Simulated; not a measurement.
A set of 12 reactions (ligand exchange), with CCSD(T)/CBS values in kJ/mol:

```json
{"reaction": "`CO[SiH](O)Cl` + H₂S → `CO[SiH](O)S` + HCl", "ΔE": "48.1"}
{"reaction": "`C[SiH2][Zn][NH2]` + `[SH][Ti]([Cl])([Cl])[Cl]` → `C[SiH2][S][Ti]([Cl])([Cl])[Cl]` + `[NH2][ZnH]`", "ΔE": "-63.7"}
{"reaction": "`[CH3][Ga]([NH2])[NH2]` + CH₃OH → `C[O][Ga]([CH3])[NH2]` + NH₃", "ΔE": "-22.4"}
{"reaction": "`CO[SiH](O)Cl` + `O[Si](O)(F)F` → `O[SiH](Cl)O[Si](O)(F)F` + CH₃OH", "ΔE": "-18.0"}
{"reaction": "`C[O][Mg][F]` + HBr → `C[O][Mg][Br]` + H–F", "ΔE": "-34.5"}
{"reaction": "`[OH][Hf]([F])([F])[Br]` + H–F → `[OH][Hf]([F])([F])[F]` + HBr", "ΔE": "-9.4"}
{"reaction": "`C#CBF` + `C=N` → `C#CBN=C` + H–F", "ΔE": "30.2"}
{"reaction": "`C[SiH2][GeH2][CH3]` + H₂S → `C[SiH2][GeH2][SH]` + CH₄", "ΔE": "-67.7"}
{"reaction": "`[CH3][In]([Br])[Br]` + `SS` → `S[S][In]([Br])[Br]` + CH₄", "ΔE": "-92.2"}
{"reaction": "`CO[SiH](O)Cl` + NH₃ → `CO[SiH](N)O` + HCl", "ΔE": "45.1"}
{"reaction": "`BO[SiH2]SC` + `O[SiH2]S` → `BO[SiH2]S` + `CS[SiH2]O`", "ΔE": "0.6"}
{"reaction": "`CO[SiH](O)Cl` + `O[SiH](O)S` → `O[SiH](O)S[SiH](O)Cl` + CH₃OH", "ΔE": "41.2"}
```

Isolated molecules relaxed with PBE0-D4/def2-TZVP; ΔE leaves out vibrations. CBS: MP2 limit from def2 TZ/QZ plus the TZ coupled-cluster correction, frozen cores. This one scheme is used for every species. DFT in def2-TZVPP. Elements past krypton have def2 core potentials. For Br, Ga, Ge, Hf, In, Mg, Ti outer-core shells are correlated without core-valence functions, which leaves a few kJ/mol of doubt a bond. Scalar relativity is left out up to krypton. One conformer a species, not always the lowest.

**Question.** Give the mean, mean absolute and largest difference (level minus CCSD(T)/CBS, kJ/mol) for: PBE-D4, PBE0-D4, ωB97X-V, B2PLYP, r2SCAN, PBE0, MP2/def2-TZVPP, SCS-MP2/def2-TZVPP, CCSD/def2-TZVPP, CCSD(T)/def2-TZVPP, HF/def2-QZVPP, HF/CBS(def2), MP2/CBS(def2), CCSD/CBS(def2). (Estimate.)

**Answer.** Computed: 
```csv
level,mean,mean absolute,largest
PBE-D4,-3.0,7.0,-15.4
PBE0-D4,-2.4,3.9,-10.3
ωB97X-V,0.6,3.5,-13.1
B2PLYP,1.2,4.2,-10.3
r2SCAN,-1.1,3.9,-10.4
PBE0,0.2,4.1,16.7
MP2/def2-TZVPP,-1.0,2.1,-12.6
SCS-MP2/def2-TZVPP,0.6,3.3,7.3
CCSD/def2-TZVPP,1.9,3.9,9.3
CCSD(T)/def2-TZVPP,0.6,2.5,5.5
HF/def2-QZVPP,4.9,9.2,32.1
HF/CBS(def2),5.0,9.2,32.1
MP2/CBS(def2),-1.6,3.7,-12.6
CCSD/CBS(def2),1.3,2.0,4.7
```

The largest T1 diagnostic in the set is 0.026, for `[SH][Ti]([Cl])([Cl])[Cl]` (customary mark 0.02).

CCSD(T)/CBS is a level of theory with its own doubt, and the functionals carry their triple-zeta basis error, so these figures describe this set and don't rank the functionals.

Wall-clock times of runs on species here (2 to 14 atoms): PBE-D4/def2-TZVPP single point (36 runs), 0.2 to 15 s each on 2 to 4 threads, plus one NVIDIA H100 GPU for 4 of the runs; CCSD(T)/def2-QZVPP single point (9 runs), 0.75 to 87 s each on 2 threads; PBE0-D4/def2-TZVP relaxation (36 runs), 0.6 s to 2.9 min each on 2 to 4 threads, plus one NVIDIA H100 GPU for 7 of the runs; PBE0-D4/def2-TZVP vibrational analysis (30 runs), 1.2 s to 4.9 min each on 2 to 4 threads, plus one NVIDIA H100 GPU for 4 of the runs. They ran on various AMD EPYC, Arm Neoverse and Intel Xeon processors (where recorded). Some hosts and some GPUs were shared with other jobs. The program was a development build.
